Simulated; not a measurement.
Results of the Gaussian-basis code of the program.

A structure relaxed at PBE0-D4/def2-TZVP, charge 0, multiplicity 1:

```xyz
9

F    -1.798    0.869   -0.303
C    -0.786   -0.012   -0.459
F    -1.195   -1.000   -1.284
C    -0.121   -0.469    0.819
Si    1.008    0.497   -0.328
H    -0.486    0.008    1.724
H     0.013   -1.543    0.910
H     2.026   -0.242   -1.101
H     1.338    1.893    0.021
```

Q: Give its formula and SMILES.

A: C2H4F2Si, `FC1(F)C[SiH2]1`.

Q: Point group (tolerance 0.08 Å, 0.16 Å for H)?

A: Cs.

Q: Summarise the bond lengths by kind.

A: 2 × C–F 1.351 Å; 1 × C–C 1.512 Å; 2 × C–Si 1.870 to 1.877 Å; 2 × C–H 1.086 Å; 2 × H–Si 1.477 Å.

Wall times of runs on this molecule (9 atoms): PBE0-D4/def2-TZVP relaxation, 39 s; PBE0-D4/def2-TZVP vibrational analysis, 3.2 min. They ran on 2 threads of Arm Neoverse V2. The hosts were shared, and the program was a development build.
